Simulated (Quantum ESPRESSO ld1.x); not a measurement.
Species: Nb2.25+. Configuration: [Kr] 4d(up 1.5, down 1.25) (fractional occupations, a model configuration). Calculated with ld1.x of Quantum ESPRESSO 7.5: scalar-relativistic Kohn-Sham, LDA (Slater exchange, Perdew-Zunger correlation), spin-polarised, spherical densities, point nucleus.

Normalised radial functions P(r) = r R(r), r in bohr:

```
   r/bohr * 3d down, o 4p up, + 4d down (the largest magnitude, 1.53, reaches the edge; | marks zero, & curves that meet)
 0.004163                             &
 0.004769                             &
  0.00542                             &
  0.00621                             &
 0.007115                             &
 0.008151                             &
 0.009339                             &
   0.0107                             &o
  0.01226                             &o
  0.01404                             &o
  0.01609                             &o
  0.01843                             &o
  0.02112                             & o
   0.0242                             & o
  0.02772                             & o
  0.03176                             +* o
  0.03639                             +* o
  0.04169                             +*  o
  0.04776                             + *  o
  0.05472                             |+*  o
  0.06269                             |+ *  o
  0.07182                             |+  * o
  0.08228                             | +  *o
  0.09352                             | +   o*
   0.1071                             | +  o   *
   0.1228                             |  +o      *
   0.1406                             | o +         *
   0.1611                             o    +          *
   0.1846                           o |    +             *
   0.2115                         o   |     +               *
   0.2423                      o      |     +                 *
   0.2776                     o       |     +                   *
    0.318                    o        |     +                    *
   0.3644                    o        |    +                     *
   0.4175                      o      |   +                     *
   0.4783                         o   | +                    *
    0.548                             &                   *
   0.6278                           + |    o           *
   0.7192                        +    |         o  *
    0.824                     +       |        *    o
   0.9441                   +         |     *         o
    1.082                 +           |   *             o
    1.239                +            | *              o
     1.42               +             |*             o
    1.614               +             |*           o
    1.849                +            *         o
    2.118                  +          *      o
    2.426                    +        *    o
     2.78                      +      *  o
    3.185                        +    *o
    3.649                         +   *o
     4.18                           + &
     4.79                            +&
    5.487                            +&
    6.287                             &
```

3d down: eigenvalue -217.59 eV, 0 radial nodes, <r> = 0.433 bohr, 90 % of the charge inside 0.695 bohr. 4p up: eigenvalue -55.119 eV, 2 radial nodes at r = 0.165, 0.543 bohr, <r> = 1.29 bohr, 90 % of the charge inside 1.91 bohr. 4d down: eigenvalue -21.970 eV, 1 radial node at r = 0.551 bohr, <r> = 1.82 bohr, 90 % of the charge inside 2.85 bohr.

The run behind this took 0.79 s of wall time on one thread of Intel Xeon at 2.6 GHz. The host was shared with other jobs.
